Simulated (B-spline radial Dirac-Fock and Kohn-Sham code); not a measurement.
**Magnetic form factor of the 5f shell of Md¹³⁺**

System: mendelevium as Md¹³⁺, [Xe] 4f14 5d10 5f6 6s2 6p2.

Level of theory: Dirac-Fock orbitals of the configuration average with a finite nucleus; a radial B-spline solver. ⟨j_K⟩ is the integral of the 5f radial density with the spherical Bessel function j_K(4πsr), s = sin θ/λ.

```tsv
s (Å⁻¹)	⟨j0⟩	⟨j2⟩	⟨j4⟩	⟨j6⟩
0	1.0000	0.0000	0.0000	0.0000
0.06	0.9783	0.0086	0.0000	0.0000
0.07	0.9706	0.0117	0.0001	0.0000
0.09	0.9518	0.0191	0.0001	0.0000
0.11	0.9289	0.0280	0.0003	0.0000
0.14	0.8871	0.0441	0.0008	0.0000
0.17	0.8378	0.0626	0.0016	0.0000
0.21	0.7625	0.0900	0.0036	0.0001
0.25	0.6796	0.1186	0.0068	0.0002
0.31	0.5487	0.1599	0.0143	0.0008
0.38	0.3990	0.1996	0.0273	0.0022
0.46	0.2484	0.2271	0.0470	0.0056
0.57	0.0961	0.2303	0.0772	0.0141
0.7	0.0005	0.1933	0.1074	0.0297
0.86	-0.0272	0.1223	0.1234	0.0520
1.05	-0.0043	0.0488	0.1111	0.0722
1.29	0.0290	0.0020	0.0714	0.0777
1.58	0.0383	-0.0048	0.0272	0.0607
```

Radial moments of the shell: ⟨r²⟩ = 0.8254, ⟨r⁴⟩ = 1.055, ⟨r⁶⟩ = 1.934 in powers of bohr.

Values without a named source are computed, but for edge energies of neutral atoms, which are taken from tables.
